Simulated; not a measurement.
Nudged elastic band run: H6InNOSi

Input file:

```yaml
crystal:
  periodic: [false, false, false]
  atoms:
    - { symbol: "N", position_ang: [-0.526166, 2.094872, 0.214739] }
    - { symbol: In, position_ang: [1.10635, 0.992489, 0.755469] }
    - { symbol: O, position_ang: [0.979474, -0.918241, 0.077043] }
    - { symbol: Si, position_ang: [-0.214111, -1.793979, -0.651064] }
    - { symbol: H, position_ang: [-1.384935, 1.57067, 0.035695] }
    - { symbol: H, position_ang: [-0.750655, 2.911566, 0.785939] }
    - { symbol: H, position_ang: [2.608735, 1.418756, 1.455967] }
    - { symbol: H, position_ang: [-1.405383, -1.992935, 0.250427] }
    - { symbol: H, position_ang: [-0.730663, -1.13651, -1.90427] }
    - { symbol: H, position_ang: [0.317352, -3.146679, -1.019966] }
basis:
  gaussian: { orbitals: def2-mTZVP }
hamiltonian:
  xc: pbe
neb:
  order_check: false
  images: 9
  f_tol: 0.05
  max_iterations: 56
  final_atoms:
    - { symbol: "N", position_ang: [-0.61304446, 2.02182822, 0.37820336] }
    - { symbol: In, position_ang: [1.09122542, 0.98221908, 0.81283173] }
    - { symbol: O, position_ang: [0.90522479, -0.96725745, 0.2685509] }
    - { symbol: Si, position_ang: [-0.25828648, -1.8025735, -0.5483494] }
    - { symbol: H, position_ang: [-1.18006088, 1.6273317, -0.37570135] }
    - { symbol: H, position_ang: [-0.52004163, 3.0287746, 0.2310124] }
    - { symbol: H, position_ang: [2.50199458, 1.35640346, 1.70614316] }
    - { symbol: H, position_ang: [-1.08294691, -2.65021325, 0.37832403] }
    - { symbol: H, position_ang: [-1.21319148, -0.89001956, -1.28159752] }
    - { symbol: H, position_ang: [0.36912505, -2.70648431, -1.56943831] }
  initial_path:
    images:
      - { positions_ang: [[-0.526166, 2.094872, 0.214739], [1.10635, 0.992489, 0.755469], [0.979474, -0.918241, 0.077043], [-0.214111, -1.793979, -0.651064], [-1.384935, 1.57067, 0.035695], [-0.750655, 2.911566, 0.785939], [2.608735, 1.418756, 1.455967], [-1.405383, -1.992935, 0.250427], [-0.730663, -1.13651, -1.90427], [0.317352, -3.146679, -1.019966]] }
      - { positions_ang: [[-0.54717148, 2.09860308, 0.24705316], [1.08924466, 0.98724178, 0.75551341], [0.95437146, -0.90672645, 0.0743418], [-0.21931841, -1.79641087, -0.64966303], [-1.36330276, 1.57649406, -0.01569173], [-0.73211539, 2.93703818, 0.78748166], [2.60108813, 1.37778427, 1.44441475], [-1.38851593, -2.01765903, 0.26275317], [-0.75071011, -1.13794794, -1.88748525], [0.35642785, -3.1184081, -1.01873893]] }
      - { positions_ang: [[-0.56817696, 2.10233417, 0.27936731], [1.07213931, 0.98199457, 0.75555782], [0.92926891, -0.8952119, 0.07164061], [-0.22452583, -1.79884273, -0.64826206], [-1.34167052, 1.58231812, -0.06707847], [-0.71357579, 2.96251037, 0.78902431], [2.59344126, 1.33681253, 1.4328625], [-1.37164886, -2.04238306, 0.27507933], [-0.77075723, -1.13938587, -1.87070049], [0.39550369, -3.0901372, -1.01751187]] }
      - { positions_ang: [[-0.58918243, 2.10606525, 0.31168147], [1.05503397, 0.97674735, 0.75560223], [0.90416637, -0.88369734, 0.06893941], [-0.22973324, -1.8012746, -0.64686109], [-1.32003828, 1.58814219, -0.1184652], [-0.69503618, 2.98798255, 0.79056697], [2.58579439, 1.2958408, 1.42131025], [-1.35478179, -2.06710709, 0.2874055], [-0.79080434, -1.14082381, -1.85391574], [0.43457954, -3.06186629, -1.0162848]] }
      - { positions_ang: [[-0.61018791, 2.10979633, 0.34399563], [1.03792863, 0.97150013, 0.75564663], [0.87906382, -0.87218279, 0.06623822], [-0.23494066, -1.80370646, -0.64546012], [-1.29840604, 1.59396625, -0.16985193], [-0.67649657, 3.01345474, 0.79210963], [2.57814752, 1.25486906, 1.409758], [-1.33791472, -2.09183113, 0.29973166], [-0.81085146, -1.14226174, -1.83713098], [0.47365539, -3.03359539, -1.01505773]] }
      - { positions_ang: [[-0.63119339, 2.11352742, 0.37630979], [1.02082329, 0.96625291, 0.75569104], [0.85396128, -0.86066824, 0.06353702], [-0.24014807, -1.80613833, -0.64405915], [-1.2767738, 1.59979031, -0.22123867], [-0.65795697, 3.03892692, 0.79365229], [2.57050065, 1.21389733, 1.39820575], [-1.32104765, -2.11655516, 0.31205783], [-0.83089857, -1.14369968, -1.82034623], [0.51273124, -3.00532449, -1.01383067]] }
      - { positions_ang: [[-0.6275636, 2.09518758, 0.3766885], [1.03490371, 0.96944615, 0.76711918], [0.86421398, -0.88198608, 0.1045398], [-0.24377575, -1.80542536, -0.6249172], [-1.25743122, 1.60529859, -0.2521312], [-0.6303739, 3.03689646, 0.68112431], [2.55679944, 1.24239855, 1.45979323], [-1.2734275, -2.22328678, 0.32531107], [-0.90735715, -1.09296365, -1.71259649], [0.48401, -2.94555645, -1.1249522]] }
      - { positions_ang: [[-0.62393382, 2.07684774, 0.37706722], [1.04898414, 0.97263938, 0.77854732], [0.87446668, -0.90330393, 0.14554257], [-0.24740343, -1.8047124, -0.60577525], [-1.23808863, 1.61080687, -0.28302374], [-0.60279083, 3.03486599, 0.56859633], [2.54309822, 1.27089978, 1.52138072], [-1.22580735, -2.33001839, 0.33856431], [-0.98381574, -1.04222763, -1.60484675], [0.45528876, -2.88578842, -1.23607372]] }
      - { positions_ang: [[-0.62030403, 2.0585079, 0.37744593], [1.06306457, 0.97583262, 0.78997545], [0.88471938, -0.92462177, 0.18654535], [-0.25103111, -1.80399943, -0.5866333], [-1.21874605, 1.61631514, -0.31391628], [-0.57520777, 3.03283553, 0.45606836], [2.52939701, 1.29940101, 1.5829682], [-1.17818721, -2.43675001, 0.35181755], [-1.06027432, -0.9914916, -1.497097], [0.42656752, -2.82602038, -1.34719525]] }
      - { positions_ang: [[-0.61667425, 2.04016806, 0.37782465], [1.077145, 0.97902585, 0.80140359], [0.89497209, -0.94593961, 0.22754812], [-0.25465879, -1.80328646, -0.56749135], [-1.19940346, 1.62182342, -0.34480882], [-0.5476247, 3.03080507, 0.34354038], [2.5156958, 1.32790223, 1.64455568], [-1.13056706, -2.54348163, 0.36507079], [-1.1367329, -0.94075558, -1.38934726], [0.39784628, -2.76625235, -1.45831678]] }
      - { positions_ang: [[-0.61304446, 2.02182822, 0.37820336], [1.09122542, 0.98221908, 0.81283173], [0.90522479, -0.96725745, 0.2685509], [-0.25828648, -1.8025735, -0.5483494], [-1.18006088, 1.6273317, -0.37570135], [-0.52004163, 3.0287746, 0.2310124], [2.50199458, 1.35640346, 1.70614316], [-1.08294691, -2.65021325, 0.37832403], [-1.21319148, -0.89001956, -1.28159752], [0.36912505, -2.70648431, -1.56943831]] }
```

Command:

```bash
$ dft run input.yaml --threads 2 --pin off --max-ram 3072MiB --backend cpu --events-out ev --progress --plain --runs-dir out
```

Output, in part (warnings, iteration lines, the closing report on the highest movable image, with atoms numbered from 0):

```
NEB end point (image 0): max|allowed force component| = 4.682e-3 eV/Å (the criterion of neb.relax_end_points is 1.000e-2)
NEB end point (image 10): max|allowed force component| = 6.992e-3 eV/Å (the criterion of neb.relax_end_points is 1.000e-2)
NEB iter   1: max|band force component| = 2.816e0 eV/Å  barrier→ = 0.4377 eV  barrier← = 0.4531 eV  Δτ_max = 0.1971 Å  (305 SCF iters)
NEB iter   2: max|band force component| = 1.155e0 eV/Å  barrier→ = 0.1350 eV  barrier← = 0.1503 eV  Δτ_max = 0.2000 Å  (268 SCF iters)
NEB iter   3: max|band force component| = 7.134e-1 eV/Å  barrier→ = 0.0378 eV  barrier← = 0.0532 eV  Δτ_max = 0.1975 Å  (276 SCF iters)
NEB iter   4: max|band force component| = 3.719e-1 eV/Å  barrier→ = 0.0234 eV  barrier← = 0.0387 eV  CI = image 3  Δτ_max = 0.1630 Å  (267 SCF iters)
NEB iter   5: max|band force component| = 2.414e-1 eV/Å  barrier→ = 0.0212 eV  barrier← = 0.0365 eV  CI = image 3  Δτ_max = 0.0587 Å  (266 SCF iters)
NEB iter   6: max|band force component| = 7.727e-2 eV/Å  barrier→ = 0.0198 eV  barrier← = 0.0352 eV  CI = image 3  Δτ_max = 0.0838 Å  (271 SCF iters)
NEB iter   7: max|band force component| = 2.578e-1 eV/Å  barrier→ = 0.0190 eV  barrier← = 0.0343 eV  CI = image 3  Δτ_max = 0.0429 Å  (274 SCF iters)
NEB iter   8: max|band force component| = 5.265e-2 eV/Å  barrier→ = 0.0181 eV  barrier← = 0.0335 eV  CI = image 3  Δτ_max = 0.0705 Å  (265 SCF iters)
NEB iter   9: max|band force component| = 3.592e-2 eV/Å  barrier→ = 0.0176 eV  barrier← = 0.0329 eV  CI = image 3  Δτ_max = 0.0447 Å  (264 SCF iters)
NEB iter  10: max|band force component| = 8.120e-2 eV/Å  barrier→ = 0.0170 eV  barrier← = 0.0323 eV  CI = image 3  Δτ_max = 0.0838 Å  (30 SCF iters)
NEB iter  11: max|band force component| = 3.048e-2 eV/Å  barrier→ = 0.0163 eV  barrier← = 0.0317 eV  CI = image 3  Δτ_max = 0.0583 Å  (272 SCF iters)
NEB iter  12: max|band force component| = 1.313e-1 eV/Å  barrier→ = 0.0155 eV  barrier← = 0.0309 eV  CI = image 3  Δτ_max = 0.1417 Å  (29 SCF iters)
NEB iter  13: max|band force component| = 5.261e-2 eV/Å  barrier→ = 0.0147 eV  barrier← = 0.0301 eV  CI = image 3  Δτ_max = 0.0951 Å  (264 SCF iters)
NEB iter  14: max|band force component| = 5.977e-2 eV/Å  barrier→ = 0.0142 eV  barrier← = 0.0295 eV  CI = image 3  Δτ_max = 0.0475 Å  (268 SCF iters)
NEB iter  15: max|band force component| = 6.398e-2 eV/Å  barrier→ = 0.0137 eV  barrier← = 0.0290 eV  CI = image 3  Δτ_max = 0.0238 Å  (264 SCF iters)
NEB iter  16: max|band force component| = 3.305e-2 eV/Å  barrier→ = 0.0134 eV  barrier← = 0.0288 eV  CI = image 3  Δτ_max = 0.0000 Å  (509 SCF iters)
Total energy: -16680.45214349 eV, -612.9953098566 hartree
Atom 0 at    -0.485348     2.040666     0.203934 Å, force    -0.003336     0.003108    -0.004869 eV/Å
Atom 1 at     1.101561     0.960216     0.824527 Å, force     0.003328     0.001402    -0.001420 eV/Å
Atom 2 at     0.947142    -0.966078     0.203111 Å, force    -0.005114    -0.002692     0.003497 eV/Å
Atom 3 at    -0.248710    -1.804444    -0.562987 Å, force     0.004716     0.001593    -0.000813 eV/Å
Atom 4 at    -1.244771     1.637113    -0.338697 Å, force    -0.000970    -0.004066     0.000238 eV/Å
Atom 5 at    -0.640960     3.021627     0.418335 Å, force     0.003152     0.002329     0.001944 eV/Å
Atom 6 at     2.498414     1.371878     1.714503 Å, force    -0.000232    -0.000817     0.001857 eV/Å
Atom 7 at    -1.126761    -2.540498     0.411147 Å, force     0.001349    -0.000833    -0.000159 eV/Å
Atom 8 at    -1.153294    -0.909152    -1.375199 Å, force    -0.002911    -0.000042     0.002217 eV/Å
Atom 9 at     0.352723    -2.811320    -1.498695 Å, force     0.000016     0.000018    -0.002490 eV/Å
Dipole moment:    -0.022334     0.577847     0.157065 e Å
```

The run converged. The band force fell under the threshold earlier too, but the program's further tests of the path sent the band on. A structure lower than the first end lies on the path between it and the top, so the climb from that side starts below the end, which may itself be a saddle point or a shallow side well. A vibrational analysis at the climbing image gives one clearly imaginary mode, 296i cm⁻¹: a first-order saddle point.

Final band (atoms are numbered from 1 in the order of the input):

| image | path coordinate (Å) | energy (kcal/mol) | height of N1 over the plane of its neighbours (Å) |
| --- | --- | --- | --- |
| 0 | 0.00 | 0.0 | 0.30 |
| 1 | 0.46 | 0.0 | 0.30 |
| 2 | 0.92 | -0.1 | 0.31 |
| 3 | 1.37 | 0.3 | 0.01 |
| 4 | 1.46 | 0.2 | -0.08 |
| 5 | 1.54 | 0.0 | -0.18 |
| 6 | 1.62 | -0.3 | -0.26 |
| 7 | 1.70 | -0.3 | -0.31 |
| 8 | 1.78 | -0.3 | -0.31 |
| 9 | 1.87 | -0.4 | -0.31 |
| 10 | 1.95 | -0.4 | -0.31 |

Run time: 4.4 min on 2 threads of Arm Neoverse V2, on a shared host, peak memory 0.17 GiB.
